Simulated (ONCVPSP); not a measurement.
## Varying the ONCV potential for americium

Base potential:

- Element: Am
- Generator: ONCVPSP 4.0.1
- Type: optimised norm-conserving Vanderbilt (ONCV)
- Functional: revPBE
- Relativity: scalar-relativistic
- Frozen core: [Xe] 4f14 5d10
- Valence charge: 17
- Reference configuration: 5f7 6s2 6p6 7s1 7p1
- Partial waves: 6s+7s: rc 2.25 bohr, ncon 3, nbas 7, qcut 4.3 1/bohr, 2 projectors; 6p+7p: rc 2.80 bohr, ncon 4, nbas 8, qcut 4.7 1/bohr, 2 projectors; d scattering state at 0.04 Ha: rc 2.10 bohr, ncon 3, nbas 8, qcut 5.4 1/bohr, 1 projector; 5f: rc 1.55 bohr, ncon 5, nbas 10, qcut 10.8 1/bohr, local
- Local potential: the f channel
- Core correction: Teter function, fcfact 1.75, rcfact 1.6

In the d channel the program set the typed energies aside and used 0.050 Ha.

Cutoffs, loose and tight: the cutoffs (Ha) at which the residual kinetic energy of the hardest occupied pseudo-wave falls to 1 and 0.1 mHa per electron. They do not see the model core or the augmentation charge, which bear on the density cutoff. Test errors are all-electron minus pseudo excitation energies from the reference, over the configurations 5f7 6s2 6p6 7s2 7p0; 5f7 6s2 6p6 7s1 7p0; 5f7 6s2 6p6 7s0 7p0; 5f7 6s2 6p6 6d1 7s0 7p0. A dash means not determined; rows that change the core or the reference have their own tests.

A true bound ghost makes a file unfit for plane-wave use even where its test errors are small: the radial tests pick states by their node count and pass the ghost by.

| change | outcome | cutoff, loose | cutoff, tight | bound ghosts | GHOST(+) flags above zero | largest test error (meV) |
| --- | --- | --- | --- | --- | --- | --- |
| base | generated, projector energies reset by the program | 48 Ha | 54 Ha | s, p, d | none | -49 |
| core correction polynomial model core, fcfact 0.65 | generated, projector energies reset by the program | 48 Ha | 54 Ha | s, p, d | none | -49 |
| core correction Teter function, fcfact 1.75, rcfact 1.46 | generated, projector energies reset by the program | 48 Ha | 54 Ha | s, p, d | none | -48 |
| reference 5f7 6s2 6p6 7s1.5; wave 6p+7p: rc 2.80 bohr, ncon 4, nbas 8, qcut 4.7 1/bohr, 2 projectors becomes 6p: rc 2.80 bohr, ncon 4, nbas 8, qcut 4.7 1/bohr, 2 projectors, debl 1.1 Ha | generated, projector energies reset by the program | 48 Ha | 54 Ha | s, p, d | none | -27 |
| functional PBE | generated, projector energies reset by the program | 48 Ha | 54 Ha | s, p, d | none | -51 |
| all radii but the core radius scaled by about 0.83 (s 1.88, p 2.34, d 1.74, f 1.30 bohr) | generated, projector energies reset by the program | 55 Ha | 126 Ha | s, p, d | none | -17 |
| core correction Teter function, fcfact 4.4, rcfact 1.6 | generated, projector energies reset by the program | 48 Ha | 54 Ha | s, p, d | none | -51 |

Cost: 7 timed runs behind this needed 7.5 to 8.3 s of wall time each (median 8.2 s), on one thread (processor not recorded).
